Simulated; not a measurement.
H3Al2O, SMILES `[OH][Al-][AlH2]` (charge -1, multiplicity 3).

Cartesian coordinates (Å):
SMILES: [OH][Al-][AlH2]
```xyz
6

O      2.2606    -0.4539     0.0790
Al     0.8939     0.4606    -0.5478
Al    -1.5127     0.0776     0.0890
H      3.1184    -0.1846    -0.2491
H     -2.6478     1.0153    -0.5860
H     -2.1076    -1.0266     1.1216
```
Charge -1, spin multiplicity 3.

**Question.** Give the CASSCF energy and the corrected energy (no orbitals frozen) for SC-NEVPT2@CASSCF(2e,2o)/aug-cc-pVTZ // PBE0-D3(BJ)/def2-TZVPD run with an electronic-structure code.

**Answer.** 
| Property | Result |
|---|---|
| CASSCF energy | -560.5251 Ha |
| corrected energy | -560.9339 Ha |
